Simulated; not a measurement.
Reactions of `C[O][Ti]([SH])([Cl])[Cl]`.

Gas-phase electronic energies from the program, PBE0-D4/def2-TZVP geometries. CCSD(T)/CBS adds triple-zeta CCSD(T) − MP2 to the extrapolated MP2 energy (def2 sets, frozen cores). This one scheme is used for every species. DFT in def2-TZVPP. For Ge, Se, Ti outer-core shells are correlated without core-valence functions, which leaves a few kJ/mol of doubt a bond. Scalar relativity is left out up to krypton. Each species was taken in one conformer, which may not be the lowest.

| reaction | r2SCAN-D4 (kJ/mol) | PBE-D4 (kJ/mol) | HF/CBS(def2) (kJ/mol) | CCSD(T)/CBS(def2) (kJ/mol) |
| --- | --- | --- | --- | --- |
| `C[O][Ti]([SH])([Cl])[Cl]` + HCl → `C[O][Ti]([Cl])([Cl])[Cl]` + H₂S | -54 | -49 | -69 | -50 |
| `C[O][Ti]([SH])([Cl])[Cl]` + `ClBCl` → `C[O][Ti]([Cl])([Cl])[Cl]` + `SBCl` | -49 | -47 | -55 | -45 |
| `C[O][Ti]([SH])([Cl])[Cl]` + `Clc1ccccc1` → `[SH][Ti]([Cl])([Cl])[Cl]` + anisole | -4 | 0 | 5 | 4 |
| `C[O][Ti]([SH])([Cl])[Cl]` + `CNN` → `CN(C)N` + `[OH][Ti]([SH])([Cl])[Cl]` | -20 | -18 | -9 | -20 |
| `C[O][Ti]([SH])([Cl])[Cl]` + `CC[SeH]` → `CC[Se]C` + `[OH][Ti]([SH])([Cl])[Cl]` | -27 | -26 | -19 | -29 |
| `C[O][Ti]([SH])([Cl])[Cl]` + `S[SiH](Cl)Cl` → `[SH][Ti]([SH])([Cl])[Cl]` + `CO[SiH](Cl)Cl` | 7 | 14 | 10 | 4 |
| `C[O][Ti]([SH])([Cl])[Cl]` + `[F][GeH]([SH])[Cl]` → `[F][Ti]([SH])([Cl])[Cl]` + `C[O][GeH]([SH])[Cl]` | 12 | 11 | 24 | 20 |

Largest T1 diagnostic: 0.027, for `[SH][Ti]([SH])([Cl])[Cl]`, so its coupled-cluster energy is less sure.

Wall-clock times of runs on species here (2 to 16 atoms): PBE-D4/def2-TZVPP single point (20 runs), 0.2 to 6.5 s each on 2 to 8 threads, plus one NVIDIA H100 GPU for 3 of the runs; PBE0-D4/def2-TZVP vibrational analysis (17 runs), 1.5 s to 4.5 min each on 2 to 8 threads, plus one NVIDIA H100 GPU for 2 of the runs. They ran on various AMD EPYC and Arm Neoverse processors (where recorded). Some hosts and some GPUs were shared, so the times are rough. The program was a development build.
